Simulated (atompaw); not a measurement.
## How hard is this hydrogen (H) PAW (atompaw) potential?

```
Element                 : hydrogen
Generator               : atompaw 4.2.0.5
Type                    : PAW
Functional              : LDA (PW92)
Relativity              : scalar-relativistic
Frozen core             : none
Valence charge          : 1
Reference configuration : 1s1
Partial waves           : 1s (bound): rc 1.45 bohr; 1s channel at 4.45 Ry: rc 1.45 bohr; 2p channel at 0.45 Ry: rc 1.45 bohr; 2p channel at 1.75 Ry: rc 1.45 bohr
Local potential         : bessel scheme, radius 1.20 bohr
Core correction         : none
Augmentation charge     : sinc compensation charge, radius 1.25 bohr; PAW radius 1.45 bohr; waves and projectors: custom rrkj gramschmidtortho
```

The pseudo-atom Hamiltonian at the reference potential is diagonalised in spherical Bessel functions j_l(qr) that vanish at 20 bohr, with q² up to the cutoff. All-electron valence levels (Ry): 1s -0.4669.

Problem. How do the lowest levels (Ry) of each channel move with the cutoff, and are there ghosts?

Solution.

```tsv
cutoff (Ry)	s #1	p #1	p #2	d #1	d #2	f #1	Σ f·Δε (mRy)
8	-0.4536	0.0304	0.1005	0.0772	0.1860	0.1190	13.4
10	-0.4596	0.0304	0.1004	0.0772	0.1860	0.1190	7.3
12	-0.4631	0.0304	0.1004	0.0772	0.1860	0.1190	3.8
15	-0.4651	0.0304	0.1004	0.0772	0.1860	0.1190	1.9
18	-0.4664	0.0303	0.1004	0.0772	0.1860	0.1190	0.5
21	-0.4667	0.0303	0.1004	0.0772	0.1860	0.1190	0.2
25	-0.4669	0.0303	0.1004	0.0772	0.1860	0.1190	0.1
400	-0.4669	0.0303	0.1004	0.0772	0.1860	0.1190	0.0
```

Result: no extra level below or beside the all-electron valence levels (s, p, d, f tested); 10 mRy is reached at 10 Ry and 1 mRy at 18 Ry.

The atompaw run behind this took 0.31 s on one thread (processor not recorded).
